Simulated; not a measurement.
The gradient vanishes at this geometry of SiI2 (point group C2v).

```xyz
3

Si     0.0000     0.0000    -1.0304
I      1.9643     0.0000     0.5152
I     -1.9643     0.0000     0.5152
```
Charge 0, spin multiplicity 1.

### Question
Minimum or saddle, according to PBE/def2-TZVP with def2 ECPs, restricted?

### Answer
Minimum. Harmonic wavenumbers (cm⁻¹): 81, 326, 333.
